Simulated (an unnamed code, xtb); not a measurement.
Species: H$_{4}$S$_{2}$, net charge 1, doublet state. It need not be the lowest isomer of its formula. SMILES: S.[SH2+]
Coordinates optimised at B3LYP-D3(BJ)/def2-TZVP (unnamed code):
```xyz
6

S     -0.0036    -0.1427    -1.4247
H      0.9804     0.7780    -1.5092
H     -0.9766     0.7900    -1.5056
S      0.0050     0.1427     1.4247
H      0.9657    -0.8026     1.5058
H     -0.9910    -0.7651     1.5090
```
Charge +1, spin multiplicity 2.

Harmonic wavenumbers from GFN2-xTB (xtb, at its own minimum), cm⁻¹: 89, 196, 285, 314, 332, 408, 1097, 1102, 2382, 2386, 2387, 2394.

Task: Give the harmonic wavenumbers at B3LYP-D3(BJ)/def2-TZVP (unnamed code, finite differences of forces, unscaled).

Result: 61, 200, 385, 396, 441, 486, 1196, 1204, 2637, 2643, 2652, 2652 cm⁻¹. Zero-point energy 21.4 kcal/mol.

Task: From these and the geometry, give the ideal-gas thermochemistry at 298.15 K and 1 atm (rigid rotor, harmonic oscillator).

Result: Point group C2, rotational symmetry number 2. Rotational constants 70.76, 3.532, 3.517 GHz. S(trans) 38.58, S(rot) 22.04, S(vib) 10.17, S(elec, spin only) 1.38, S 72.2 cal/(mol K). H(298) - H(0) 3.97 kcal/mol; G - E(el) 3.8 kcal/mol.
